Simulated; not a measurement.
Results of a calculation; reference values are marked as such.
Task: Isoelectronic series with 20 electrons, each ion in its NIST ground configuration. Level of theory: scalar-relativistic Kohn-Sham, LDA (Slater exchange, Perdew-Wang correlation), spin-polarised, spherical densities, point nucleus; open shells are filled with parallel spins first (spin-orbit coupling, left out, can overturn this in heavy ions) (a radial shooting solver on a logarithmic mesh with Libxc functionals). Total energies (hartree) and orbital eigenvalues (eV) (* marks an orbital that is empty in some or all of the ions):

| ion | configuration | E (hartree) | 4s* | 3p | 3s | 2p |
|---|---|---|---|---|---|---|
| Ca | [Ar] 4s2 | -678.69149 | -3.8643 | -27.9855 | -46.8324 | -334.5802 |
| Mn5+ | [Ar] 3d2 | -1149.57139 | -55.7163 | -134.1383 | -165.9725 | -716.4295 |
| Zn10+ | [Ar] 3d2 | -1753.69009 | -157.5397 | -330.6658 | -377.8437 | -1287.664 |
| Br15+ | [Ar] 3d2 | -2492.49758 | -304.5059 | -605.7856 | -670.4346 | -2035.324 |
| Zr20+ | [Ar] 3d2 | -3368.61854 | -496.5562 | -959.2491 | -1044.360 | -2959.910 |
| Rh25+ | [Ar] 3d2 | -4385.34276 | -734.3129 | -1391.631 | -1501.375 | -4063.226 |
| Sn30+ | [Ar] 3d2 | -5546.64191 | -1018.755 | -1903.873 | -2043.925 | -5347.757 |
| Cs35+ | [Ar] 3d2 | -6857.2433 | -1351.160 | -2497.177 | -2675.093 | -6816.519 |
| Nd40+ | [Ar] 3d2 | -8322.7399 | -1733.103 | -3172.971 | -3398.654 | -8473.013 |
| Tb45+ | [Ar] 3d2 | -9949.7397 | -2166.499 | -3932.902 | -4219.177 | -10321.21 |
| Yb50+ | [Ar] 3d2 | -11746.0648 | -2653.652 | -4778.837 | -5142.181 | -12365.55 |
| Re55+ | [Ar] 3d2 | -13721.0195 | -3197.337 | -5712.870 | -6174.353 | -14610.97 |
| At65+ | [Ar] 3d2 | -18253.7960 | -4468.482 | -7854.819 | -8600.673 | -19727.32 |
| Th70+ | [Ar] 3d2 | -20841.7499 | -5205.100 | -9068.174 | -10017.36 | -22610.70 |
| Am75+ | [Ar] 3d2 | -23670.4278 | -6017.114 | -10380.53 | -11589.77 | -25720.10 |
| Fm80+ | [Ar] 3d2 | -26766.5213 | -6912.660 | -11795.33 | -13338.52 | -29063.13 |
| Db85+ | [Ar] 3d2 | -30165.3487 | -7902.460 | -13316.31 | -15291.17 | -32647.92 |
| Ds90+ | [Ar] 3d2 | -33915.6021 | -9001.182 | -14947.50 | -17486.03 | -36483.06 |

Estimate the row of Hg60+ ([Ar] 3d2).

Result: E (hartree) -15885.7578; 4s* -3800.914; 3p -6737.336; 3s -7323.841; 2p -17062.91.

Run times: 19 timed runs behind this took 0.13 to 0.18 s of wall time each (median 0.16 s), on one thread (processor not recorded).
